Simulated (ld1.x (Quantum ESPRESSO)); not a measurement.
# Configuration tests for cobalt (TM semilocal)

```json
{
 "Element": "cobalt",
 "Generator": "ld1.x (Quantum ESPRESSO) 7.5",
 "Type": "norm-conserving Troullier–Martins (semilocal form)",
 "Functional": "PBE",
 "Relativity": "scalar-relativistic",
 "Frozen core": "[Ne]",
 "Valence charge": "17",
 "Reference configuration": "3s2 3p6 3d7 4s2 4p0",
 "Partial waves": "3s (bound): rc 0.85 bohr; 3p (bound): rc 0.75 bohr; 3d (bound): rc 1.60 bohr",
 "Local potential": "the d channel",
 "Core correction": "a·sin(br)/r model core inside 0.45 bohr"
}
```

Occupied shells without a wave of their own: 4s. They enter only through the test configuration that unscreens the potential, and ld1.x also counts them in the model core charge.

Energies are relative to the spin-unpolarised reference configuration 3s2 3p6 3d7 4s2 4p0; without spin polarisation the order of configurations can differ from experiment.

ld1.x takes every shell without a wave as core, so the model core holds the 4s electrons as well and exchange and correlation see them twice. This cancels in the reference configuration, but the file is broken for other ones, and its errors say nothing about a proper core correction.

| valence configuration | charge | ΔE all-electron (eV) | error AE − PS (meV) |
| --- | --- | --- | --- |
| 3s2 3p6 3d7 4s1 4p0 | +1 | 9.030 | -248 |
| 3s2 3p6 3d7 4s0 4p0 | +2 | 25.816 | -885 |
| 3s2 3p6 3d6 4s0 4p0 | +3 | 61.686 | -1391 |
| 3s2 3p6 3d6 4s2 4p0 | +1 | 15.182 | -44 |
| 3s2 3p6 3d7.5 4s1.5 4p0 | 0 | -0.961 | -45 |
| 3s2 3p5 3d7 4s2 4p0 | +1 | 73.523 | -307 |
| 3s2 3p6 3d5 4s0 4p0 | +4 | 117.038 | -1772 |

Levels in the configuration 3s2 3p6 3d6 4s2 4p0:

```
level  all-electron (eV)  pseudo (eV)
   3s           -118.001     -118.200
   3p            -81.044      -81.247
   3d            -22.788      -22.840
   4s            -14.528      -14.816
```

Run time: the calculation behind this took 1.4 s of wall time on one thread (processor not recorded).
